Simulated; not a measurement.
An input meant for GaH2(vinyl) (C2H5Ga) (charge 0, singlet; atoms displaced at random, 0.15 Å in each coordinate; with a point charge).

```yaml
crystal:
  periodic: [false, false, false]
  atoms:
    - {symbol: Ga, position_ang: [2.795913, 2.396379, -0.720769]}
    - {symbol: H, position_ang: [4.653374, 3.007372, -3.362364]}
    - {symbol: H, position_ang: [0.201479, 4.909304, 1.399033]}
    - {symbol: C, position_ang: [0.478743, -1.412426, -0.664442]}
    - {symbol: C, position_ang: [-2.166339, -2.558517, 0.808996]}
    - {symbol: H, position_ang: [0.858291, -3.678773, -2.072460]}
    - {symbol: H, position_ang: [-2.471030, -0.446822, 2.337289]}
    - {symbol: H, position_ang: [-3.151126, -3.736207, 1.248164]}
basis:
  gaussian: {orbitals: def2-mTZVP, point_charges: [{charge: 0.50, position_ang: [6.995, -0.240, 0.689]}]}
hamiltonian: {xc: {name: RPBE}, dispersion: d4}
scf: {omitted_lower_state_checks: [starts]}
```

```sh
$ dft run in.yaml --threads 4 --pin off --events-out ev --progress --plain --max-ram 3916MiB
```

Shortened log:

```
Functional definition: RPBE
963 factors; their error is unknown
mean field evaluation 1: about -54489.2105 eV, gradient 4.5e1 eV
mean field evaluation 2: about -54344.8820 eV, gradient 1.8e2 eV
mean field evaluation 4: about -54407.0257 eV, gradient 1.2e2 eV
mean field evaluation 8: about -54504.5599 eV, gradient 1.2e0 eV
mean field evaluation 16: about -54504.6998 eV, gradient 2.7e0 eV
mean field evaluation 32: about -54504.7381 eV, gradient 5.6e-4 eV
mean field -54504.73811699 eV, -2003.0121811610 hartree, gradient 2.7e-6 eV, S^2 0.000000; 0 other end points of the search recorded, 0 dependent functions left out
reference -54504.73818155 eV, -2003.0121835333 hartree; 24, 24 occupied and 65, 65 virtual orbitals, 963 factors
Total energy: -54504.95491697 eV, -2003.0201484132 hartree
Checks for a lower state left out: starts
```

In this input the geometry is stretched to more than twice its size. The calculation finished and met its thresholds. The result belongs to that input, not to the species as meant.

Run time: the run behind this (8 atoms in its input) needed 1.1 s of wall time on 4 threads of Arm Neoverse V2. The host was shared, and the program was a development build.
